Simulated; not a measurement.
Ge+, configuration [Ar] 3d10 4s2 4f1 (not the ground configuration).

Method: Dirac Kohn-Sham, LDA (Slater exchange, Perdew-Zunger correlation), spin-unpolarised, spherical densities, finite nucleus; open shells are shared between the two j in proportion to 2j + 1; Fermi nuclear charge, rms radius 4.0742 fm; computed with a radial shooting solver on a logarithmic mesh with Libxc functionals.

Energy parts (eV):
part                       energy
total                  -57014.740
kinetic                 58201.810
electron-nucleus      -137190.615
Hartree                 24045.970
exchange-correlation    -2071.905

Orbitals (lengths in bohr, moments of r in powers of bohr; <r^-3> diverges for s and p1/2; r(max) is where P^2 peaks):
| orbital | occ. | eigenvalue (eV) | <r^4> | r(max) | <r^2> | <r^-3> |
|---|---|---|---|---|---|---|
| 1s1/2 | 2 | -10954.60 | 0.00002286 | 0.03077 | 0.002981 | - |
| 2s1/2 | 2 | -1385.480 | 0.004719 | 0.1764 | 0.05215 | - |
| 2p1/2 | 2 | -1235.593 | 0.003305 | 0.1392 | 0.04042 | - |
| 2p3/2 | 4 | -1203.783 | 0.003528 | 0.1421 | 0.04191 | 957.5 |
| 3s1/2 | 2 | -184.2376 | 0.3295 | 0.5430 | 0.4514 | - |
| 3p1/2 | 2 | -134.7963 | 0.4067 | 0.5374 | 0.4832 | - |
| 3p3/2 | 4 | -130.5052 | 0.4349 | 0.5460 | 0.4996 | 130.1 |
| 3d3/2 | 4 | -46.3767 | 1.111 | 0.4998 | 0.6789 | 14.56 |
| 3d5/2 | 6 | -45.7870 | 1.144 | 0.5027 | 0.6887 | 14.14 |
| 4s1/2 | 2 | -26.1334 | 28.69 | 1.668 | 4.276 | - |
| 4f5/2 | 0.428571 | -2.4889 | 10260 | 7.873 | 83.74 | 0.003684 |
| 4f7/2 | 0.571429 | -2.4889 | 10260 | 7.873 | 83.75 | 0.003683 |

The highest occupied level is 4f7/2 at -2.489 eV. The electron density at the nucleus is 3.157e+04 e/bohr^3. The density falls to 0.001 e/bohr^3 at r = 3.47 bohr.

The run behind this took 0.11 s (wall time) on one thread (processor not recorded).
